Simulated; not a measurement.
Neutral roentgenium, 111 electrons, occupied as [Rn] 5f14 6d10 7s1 (a chosen configuration; the ground configuration is not known). Calculated with a radial shooting solver on a logarithmic mesh with Libxc functionals: non-relativistic Kohn-Sham, r2SCAN, spin-polarised, spherical densities, point nucleus; open shells are filled with parallel spins first (spin-orbit coupling, left out, can overturn this in heavy ions); meta-GGA in the generalised Kohn-Sham scheme; relativity is left out, which matters for an element this heavy.

Unscreened Slater integrals over Kohn-Sham orbitals (hartree). They are taken over the spin-up orbitals.

F0(7s,7s): 0.24760
F0(7s,6d): 0.30373
G2(7s,6d): 0.050334
F0(7s,6p): 0.31389
G1(7s,6p): 0.015006
F0(7s,6s): 0.31588
G0(7s,6s): 0.0092863
F0(6d,6d): 0.50964
F2(6d,6d): 0.26655
F4(6d,6d): 0.17714
F0(6d,6p): 0.57898
F2(6d,6p): 0.29287
G1(6d,6p): 0.35246
G3(6d,6p): 0.22019
F0(6d,6s): 0.59462
G2(6d,6s): 0.25087
F0(6p,6p): 0.68917
F2(6p,6p): 0.37821
F0(6p,6s): 0.71773
G1(6p,6s): 0.49951
F0(6s,6s): 0.75109

Timing: the calculation behind this took 0.44 s on one thread (processor not recorded).
